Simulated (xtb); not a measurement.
CH, charge +1, singlet, from a rough starting geometry (a state made from the parent by changing its charge); GFN2-xTB run with xtb.

Here is a job for xtb.
```
$ xtb mol.xyz --gfn 2 --chrg 1 --opt vtight --json

# file mol.xyz
2

C      0.03065345     0.00554794     0.58847366
H     -0.02011248    -0.02711985    -0.54893688
```

Output, abridged:

```
   ID    Z sym.   atoms
    1    6 C      1
    2    1 H      2

           -------------------------------------------------
          |                Calculation Setup                |
           -------------------------------------------------

           -------------------------------------------------
          |                 G F N 2 - x T B                 |
           -------------------------------------------------

          ...................................................
          :                      SETUP                      :
          :.................................................:
          :  # basis functions                   5          :
          :  # atomic orbitals                   5          :
          :  # shells                            3          :
          :  # electrons                         4          :
          :  max. iterations                   250          :
          :  Hamiltonian                  GFN2-xTB          :
          :  restarted?                      false          :
          :  GBSA solvation                  false          :
          :  PC potential                    false          :
          :  electronic temp.          300.0000000     K    :
          :  accuracy                    1.0000000          :
          :  -> integral cutoff          0.2500000E+02      :
          :  -> integral neglect         0.1000000E-07      :
          :  -> SCF convergence          0.1000000E-05 Eh   :
          :  -> wf. convergence          0.1000000E-03 e    :
          :  Broyden damping             0.4000000          :
          :  net charge                          1          :
          :  unpaired electrons                  0          :
          ...................................................

 iter      E             dE          RMSdq      gap      omega  full diag
   1     -1.6906987 -0.169070E+01  0.193E+01    1.13       0.0  T
   2     -1.7029572 -0.122584E-01  0.117E+01    0.67       1.0  T
   3     -1.7056352 -0.267804E-02  0.150E+00    0.31       1.0  T
   4     -1.7075878 -0.195253E-02  0.387E-01    0.50       1.0  T
   5     -1.7075776  0.101872E-04  0.289E-01    0.47       1.0  T
   6     -1.7076139 -0.363283E-04  0.454E-02    0.51       1.6  T
   7     -1.7076150 -0.112462E-05  0.582E-03    0.50      12.2  T
   8     -1.7076150 -0.319796E-08  0.300E-03    0.50      23.6  T
   9     -1.7076150 -0.392887E-09  0.362E-05    0.50    1955.0  T
  10     -1.7076150  0.150102E-12  0.174E-05    0.50    4054.3  T

   *** convergence criteria satisfied after 10 iterations ***

         :::::::::::::::::::::::::::::::::::::::::::::::::::::
         ::                     SUMMARY                     ::
         :::::::::::::::::::::::::::::::::::::::::::::::::::::
         :: total energy              -1.696190574362 Eh    ::
         :: gradient norm              0.028948710658 Eh/a0 ::
         :: HOMO-LUMO gap              0.500828448724 eV    ::
         ::.................................................::
         :: SCC energy                -1.707615031179 Eh    ::
         :: -> isotropic ES            0.254088283841 Eh    ::
         :: -> anisotropic ES         -0.014887354624 Eh    ::
         :: -> anisotropic XC          0.013639625940 Eh    ::
         :: -> dispersion             -0.000036358098 Eh    ::
         :: repulsion energy           0.011424456817 Eh    ::
         :: add. restraining           0.000000000000 Eh    ::
         :: total charge               0.999999999726 e     ::
         :::::::::::::::::::::::::::::::::::::::::::::::::::::

      -----------------------------------------------------------
     |                   =====================                   |
     |                        A N C O P T                        |
     |                   =====================                   |
     |               Approximate Normal Coordinate               |
     |                Rational Function Optimizer                |
      -----------------------------------------------------------
      -----------------------------------------------------------
     |                   =====================                   |
     |                        A N C O P T                        |
     |                   =====================                   |
     |               Approximate Normal Coordinate               |
     |                Rational Function Optimizer                |
      -----------------------------------------------------------

          ...................................................
          :                      SETUP                      :
          :.................................................:
          :   optimization level         verytight          :
          :   max. optcycles                   200          :
          :   ANC micro-cycles                  20          :
          :   degrees of freedom                 1          :
          :.................................................:
          :   RF solver                   davidson          :
          :   write xtbopt.log                true          :
          :   linear (good luck)              true          :
          :   energy convergence         0.1000000E-06 Eh   :
          :   grad. convergence          0.2000000E-03 Eh/α :
          :   maxmium RF displ.          1.0000000          :
          :   Hlow (freq-cutoff)         0.1000000E-01      :
          :   Hmax (freq-cutoff)         5.0000000          :
          :   S6 in model hess.         20.0000000          :
          ...................................................

generating ANC from exact Hessian ...
Using Lindh-Hessian (1995)
 Shifting diagonal of input Hessian by    0.0000000000000000
 Lowest  eigenvalues of input Hessian
    0.000000    0.000000    0.000000    0.000000    0.000000    0.732646
 Highest eigenvalues
    0.000000    0.000000    0.000000    0.000000    0.000000    0.732646

[...]
 * total energy  :    -1.6961906 Eh     change       -0.1583178E-12 Eh
 * total energy  :    -1.6970195 Eh     change       -0.8288926E-03 Eh
 * total energy  :    -1.6972876 Eh     change       -0.2681602E-03 Eh
 * total energy  :    -1.6972957 Eh     change       -0.8105228E-05 Eh
 * total energy  :    -1.6972958 Eh     change       -0.5683542E-07 Eh
   *** GEOMETRY OPTIMIZATION CONVERGED AFTER 5 ITERATIONS ***
[...]
H           -0.02147915795416       -0.02799930494949       -0.57955729628802

 Bond Distances (Angstroems)
 ---------------------------
C1-H2=1.2003         H2-C1=1.2003
 C  H  Rav=1.2003 sigma=0.0000  Rmin=1.2003  Rmax=1.2003     1

 selected bond angles (degree)
 --------------------

 selected dihedral angles (degree)
 ---------------------------------

           -------------------------------------------------
          |                Final Singlepoint                |
           -------------------------------------------------

          ...................................................
          :                      SETUP                      :
          :.................................................:
          :  # basis functions                   5          :
          :  # atomic orbitals                   5          :
          :  # shells                            3          :
          :  # electrons                         4          :
          :  max. iterations                   250          :
          :  Hamiltonian                  GFN2-xTB          :
          :  restarted?                      false          :
          :  GBSA solvation                  false          :
          :  PC potential                    false          :
          :  electronic temp.          300.0000000     K    :
          :  accuracy                    1.0000000          :
          :  -> integral cutoff          0.2500000E+02      :
          :  -> integral neglect         0.1000000E-07      :
          :  -> SCF convergence          0.1000000E-05 Eh   :
          :  -> wf. convergence          0.1000000E-03 e    :
          :  Broyden damping             0.4000000          :
          :  net charge                          1          :
          :  unpaired electrons                  0          :
          ...................................................

 iter      E             dE          RMSdq      gap      omega  full diag
   1     -1.7043513 -0.170435E+01  0.141E-07    0.51       0.0  T
   2     -1.7043513  0.133227E-14  0.613E-08    0.51  100000.0  T
   3     -1.7043513  0.666134E-15  0.235E-08    0.51  100000.0  T

   *** convergence criteria satisfied after 3 iterations ***

         :::::::::::::::::::::::::::::::::::::::::::::::::::::
         ::                     SUMMARY                     ::
         :::::::::::::::::::::::::::::::::::::::::::::::::::::
         :: total energy              -1.697295789272 Eh    ::
         :: gradient norm              0.000097694455 Eh/a0 ::
         :: HOMO-LUMO gap              0.511683889600 eV    ::
         ::.................................................::
         :: SCC energy                -1.704351284883 Eh    ::
         :: -> isotropic ES            0.248651040370 Eh    ::
         :: -> anisotropic ES         -0.016170003110 Eh    ::
         :: -> anisotropic XC          0.013946759418 Eh    ::
         :: -> dispersion             -0.000035564665 Eh    ::
         :: repulsion energy           0.007055495611 Eh    ::
         :: add. restraining           0.000000000000 Eh    ::
         :: total charge               0.999999999778 e     ::
         :::::::::::::::::::::::::::::::::::::::::::::::::::::

           -------------------------------------------------
          |                Property Printout                |
           -------------------------------------------------

    * Orbital Energies and Occupations

         #    Occupation            Energy/Eh            Energy/eV
      -------------------------------------------------------------
         1        2.0000           -1.0977917             -29.8724
         2        1.9999           -0.9946459             -27.0657 (HOMO)
         3        0.0001           -0.9758419             -26.5540 (LUMO)
         4        0.0001           -0.9758419             -26.5540
         5                         -0.4215642             -11.4713
      -------------------------------------------------------------
                  HL-Gap            0.0188040 Eh            0.5117 eV
             Fermi-level           -0.9855732 Eh          -26.8188 eV

     #   Z          covCN         q      C6AA      α(0)
     1   6 C        0.887     0.453    24.476     8.270
     2   1 H        0.887     0.547     0.284     0.833

 Mol. C6AA /au·bohr⁶  :         30.024074
 Mol. C8AA /au·bohr⁸  :        809.755053
 Mol. α(0) /au        :          9.103036

Wiberg/Mayer (AO) data.
largest (>0.10) Wiberg bond orders for each atom

 ---------------------------------------------------------------------------
     #   Z sym  total        # sym  WBO       # sym  WBO       # sym  WBO
 ---------------------------------------------------------------------------
     1   6 C    0.701 --     2 H    0.701
     2   1 H    0.701 --     1 C    0.701
 ---------------------------------------------------------------------------

Topologies differ in total number of bonds
Writing topology from bond orders to xtbtopo.mol

molecular dipole:
                 x           y           z       tot (Debye)
 q only:        0.005      -0.023      -0.069
   full:       -0.005      -0.030      -0.301       0.768
molecular quadrupole (traceless):
                xx          xy          yy          xz          yz          zz
 q only:       -0.636       0.002      -0.638       0.085       0.057       1.274
  q+dip:       -0.747       0.003      -0.749       0.097       0.074       1.496
   full:        0.248      -0.001       0.250      -0.037      -0.012      -0.498

optimized geometry written to: xtbopt.xyz

           -------------------------------------------------
          | TOTAL ENERGY               -1.697295789272 Eh   |
          | GRADIENT NORM               0.000097694455 Eh/α |
          | HOMO-LUMO GAP               0.511683889600 eV   |
           -------------------------------------------------

normal termination of xtb
```
